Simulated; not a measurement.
`CC#[C][GeH3]` + `B[CH2][GeH3]` → `B[CH](C)[GeH3]` + `C#[C][GeH3]`  (formal exchange of groups at a C–C bond)

Computed with an electronic-structure code on PBE0-D4/def2-TZVP structures; ΔE is electronic, products minus reactants. CBS: MP2 limit from def2 TZ/QZ plus the TZ coupled-cluster correction, frozen cores. DFT in def2-TZVPP. B3LYP here is the variant with VWN-RPA as its local correlation; programs differ in this. For Ge outer-core shells are correlated without core-valence functions, which leaves a few kJ/mol of doubt a bond. Scalar relativity is left out up to krypton.

`CC#[C][GeH3]`:

```xyz
10

C    -0.460    2.206   -0.217
C    -0.163    0.796   -0.080
C     0.085   -0.381    0.035
Ge    0.464   -2.225    0.219
H    -1.443    2.355   -0.671
H     0.282    2.701   -0.849
H    -0.459    2.701    0.757
H     1.800   -2.396    0.956
H     0.555   -2.864   -1.173
H    -0.660   -2.893    1.023
```

`B[CH2][GeH3]`:

Z-matrix (Å, degrees):
```
C
Ge 1 1.994
B 1 1.526 2 102.4
H 1 1.092 2 103.8 3 -121.8
H 1 1.092 2 104.0 3 121.9
H 2 1.537 1 107.1 3 -177.4
H 2 1.536 1 110.6 3 63.4
H 2 1.536 1 110.9 3 -58.2
H 3 1.199 1 120.6 2 88.2
H 3 1.199 1 120.6 2 -86.8
```

`B[CH](C)[GeH3]`:

Z-matrix (Å, degrees):
```
Ge
C 1 2.027
B 1 2.556 2 36.5
H 1 1.541 2 112.8 3 -22.7
H 1 1.536 2 105.9 3 -141.1
H 1 1.534 2 109.7 3 98.8
C 2 1.520 1 110.9 3 123.9
H 2 1.093 1 101.1 3 -116.1
H 3 1.200 1 99.9 2 120.9
H 3 1.200 1 112.2 2 -112.0
H 7 1.093 2 113.0 1 57.3
H 7 1.093 2 111.2 1 -64.1
H 7 1.094 2 110.1 1 177.4
```

`C#[C][GeH3]`:

Cartesian coordinates in Å:
```
C -1.257 -1.544 0.222
C -0.502 -0.616 0.089
Ge 0.690 0.848 -0.122
H -1.926 -2.366 0.341
H 1.118 0.924 -1.592
H -0.036 2.135 0.287
H 1.912 0.619 0.776
```

Is it downhill or uphill in electronic energy at CCSD(T)/CBS, and by how much? (Best estimate.)

Computed: Uphill: ΔE = +0.33 eV.

What do these levels give: PBE-D4, PBE0-D4, B3LYP-D4, ωB97X-V, ωB97M-V, r2SCAN, SCS-MP2/def2-TZVPP, CCSD/def2-TZVPP, CCSD(T)/def2-TZVPP, HF/CBS(def2), MP2/CBS(def2), CCSD/CBS(def2)? (Best estimate.)

The calculation gave: PBE-D4 0.40, PBE0-D4 0.42, B3LYP-D4 0.42, ωB97X-V 0.40, ωB97M-V 0.37, r2SCAN 0.43, SCS-MP2/def2-TZVPP 0.37, CCSD/def2-TZVPP 0.37, CCSD(T)/def2-TZVPP 0.34, HF/CBS(def2) 0.56, MP2/CBS(def2) 0.34, CCSD/CBS(def2) 0.36 eV.

Largest T1 diagnostic among the species: 0.012.

In def2-TZVPP, CCSD(T) changes the Hartree–Fock value by −0.21 eV (the triples alone add −0.03 eV) and MP2 changes it by −0.20 eV. The D4 term adds −0.06 eV with B3LYP and −0.03 eV with PBE0; it sums over pairs of atoms, weighted by their polarisabilities, and B3LYP, whose exchange is more repulsive, gets the larger term.

Wall-clock times of runs on species here (7 to 13 atoms): PBE-D4/def2-TZVPP single point (4 runs), 1.6 to 3.1 s each on 2 to 4 threads; B3LYP-D4/def2-TZVPP single point (4 runs), 2.3 to 6 s each on 2 to 4 threads; wB97X-V/def2-TZVPP single point (4 runs), 4.5 to 9.5 s each on 2 to 4 threads; wB97M-V/def2-TZVPP single point (4 runs), 6 to 15 s each on 2 to 4 threads; PBE0-D4/def2-TZVP relaxation (4 runs), 9.5 to 43 s each on 2 to 4 threads; PBE0-D4/def2-TZVP vibrational analysis (2 runs), 76 s to 1.7 min each on 2 threads. They ran on Arm Neoverse V1 or Arm Neoverse V2 (where recorded). Some hosts were shared, so the times are rough. The program was a development build.
